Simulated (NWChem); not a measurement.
```tsv
	SMILES	formula	geometry optimised at
A	[SH][Mg][SH]	MgH2S2	PBE0/def2-SVP
B	NB(F)Br	BNH2BrF	PBE0/def2-SVP
C	C[C@H]1N=CB1F	C3H5BFN	PBE0/def2-SVP
D	[SiH3][SiH]([SiH3])Cl	Si3H7Cl	PBE0/def2-SVP
```

### Question
Rank by dipole moment, lowest first, as NWChem gives it at PBE0/6-31G*. Flexible species stand in one conformer each, which need not be the lowest.

### Answer
C (0.78 D), A (1.26 D), D (1.87 D), B (3.12 D)
